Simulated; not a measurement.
Reactions of C₂H₇BO₂S, SMILES `CCSB(O)O`.

Calculated with an electronic-structure code (gas phase, PBE0-D4/def2-TZVP geometries, no zero-point term in ΔE). CCSD(T)/CBS is the MP2 limit (def2-TZVPP, def2-QZVPP) plus CCSD(T) − MP2 in def2-TZVPP, frozen cores. This one scheme is used for every species, atoms too. No spin–orbit coupling; open shells (•) take unrestricted orbitals. Spin–orbit coupling would lower the free atoms: a little for B, C, O, S. For Se outer-core shells are correlated without core-valence functions, so the limit isn't a true one: a few kJ/mol of doubt a bond, and 10 to 20 or more in all where bonds break to atoms. Scalar relativity is left out up to krypton. One conformer a species, not always the lowest.

```csv
reaction,CCSD(T)/CBS(def2) (kJ/mol)
`CCSB(O)O` → B• + 2 C• + 7 H• + 2 O• + S•,5259
`CCSB(O)O` + H₂Se → `CC[SeH]` + `OB(O)S`,4
`CCSB(O)O` + `[CH3][Al]([CH3])[OH]` → `[CH3][Al]([CH3])[O]B(O)O` + `CCS`,-68
`CCSB(O)O` + NH₃ → `NB(O)O` + `CCS`,-24
`CCSB(O)O` → `BSC(O)OC`,417
`CCSB(O)O` + H–F → `OB(O)F` + `CCS`,-74
`CCSB(O)O` + `N=C[SeH]` → `CC[Se]C=N` + `OB(O)S`,?
`CCSB(O)O` + H₂O → `OB(O)O` + `CCS`,?
`CCSB(O)O` + H₂S → `OB(O)S` + `CCS`,10
`CCSB(O)O` + H₂ → `OBO` + `CCS`,?
```

(1) Fill in the missing values. (Estimate.)

Largest T1 diagnostic: 0.014, for B•.

Answers

(1) The program gave: `CCSB(O)O` + `N=C[SeH]` → `CC[Se]C=N` + `OB(O)S`: -10.5 kJ/mol; `CCSB(O)O` + H₂O → `OB(O)O` + `CCS`: -58.4 kJ/mol; `CCSB(O)O` + H₂ → `OBO` + `CCS`: +40.6 kJ/mol.

Wall times of runs on species here (2 to 15 atoms): PBE0-D4/def2-TZVPP single point (19 runs), 0.05 to 7.5 s each on 2 to 4 threads, plus one NVIDIA H100 GPU for 3 of the runs; PBE0-D4/def2-TZVP vibrational analysis (13 runs), 0.15 s to 4.7 min each on 2 to 4 threads. They ran on various AMD EPYC, Arm Neoverse and Intel Xeon processors (where recorded). Some hosts and some GPUs were shared with other jobs. The program was a development build.
